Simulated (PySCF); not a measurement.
The vertical singlet excitations below were computed for one of the candidates. The calculation used PySCF, TDDFT CAM-B3LYP/def2-SVPD, vertical, gas phase, core orbitals frozen in the response. Geometries: GFN2-xTB, one conformer each.

```csv
state,E (eV),f
S1,4.92,0.015
S2,5.11,0.0018
S3,5.45,0.277
S4,5.88,0.019
S5,6.42,0.0024
S6,6.57,0.157
S7,6.70,0.452
S8,6.73,0.0032
```

Task: Which candidate is it? All have the formula C7H8S.
A. `C=CCC#CC(C)=S`
B. `CSC=C1C=CC=C1`
C. `c1cc(C2CC2)cs1`
D. `Cc1ccc(S)cc1`
E. `C#CC1(C=C)CSC1`

Result: D. Its S1 lies at 4.92 eV; the nearest of the others has S1 at 4.58 eV. S1 is HOMO→LUMO (84%), HOMO-1→LUMO+1 (13%). Löwdin shares by element: HOMO sulfur 37%, carbon 36% or more (atoms not listed hold the other 27%); LUMO carbon 68% or more (atoms not listed hold the other 32%). At the same level the other candidates give, for their lowest levels:
- `c1cc(C2CC2)cs1`: 5.59 eV (f 0.109); 6.00 eV (f 0.076); 6.00 eV (f 0.002); 6.37 eV (f 0.003); 6.51 eV (f 0.003); T1 3.79 eV; HOMO -7.70, LUMO 0.80 eV
- `CSC=C1C=CC=C1`: 3.44 eV (f 0.011); 4.20 eV (f 0.519); 5.45 eV (f 0.001); 5.96 eV (f 0.006); 6.24 eV (f 0.001); T1 2.34 eV; HOMO -7.35, LUMO -0.80 eV
- `C=CCC#CC(C)=S`: 2.19 eV (f 0.000); 4.12 eV (f 0.001); 4.48 eV (f 0.291); 5.85 eV (f 0.002); 6.11 eV (f 0.022); T1 1.76 eV; HOMO -7.69, LUMO -1.48 eV
- `C#CC1(C=C)CSC1`: 4.58 eV (f 0.000); 5.86 eV (f 0.016); 6.27 eV (f 0.003); 6.40 eV (f 0.005); 6.57 eV (f 0.017); T1 4.12 eV; HOMO -7.80, LUMO 0.73 eV

Shape of the structure used: `[CH3:1][c:2]1[cH:3][cH:4][c:5]([SH:6])[cH:7][cH:8]1`: H–S6–C5–C4 0°.
Triplets come from the Tamm–Dancoff approximation.

Cost: 5 timed runs behind this (TDDFT CAM-B3LYP/def2-SVPD; inputs of 16 atoms) needed 52 s to 1.7 min of wall time each (median 97 s), on one thread of Arm Neoverse N1 or Arm Neoverse V1 (where recorded). Some hosts were shared with other jobs.
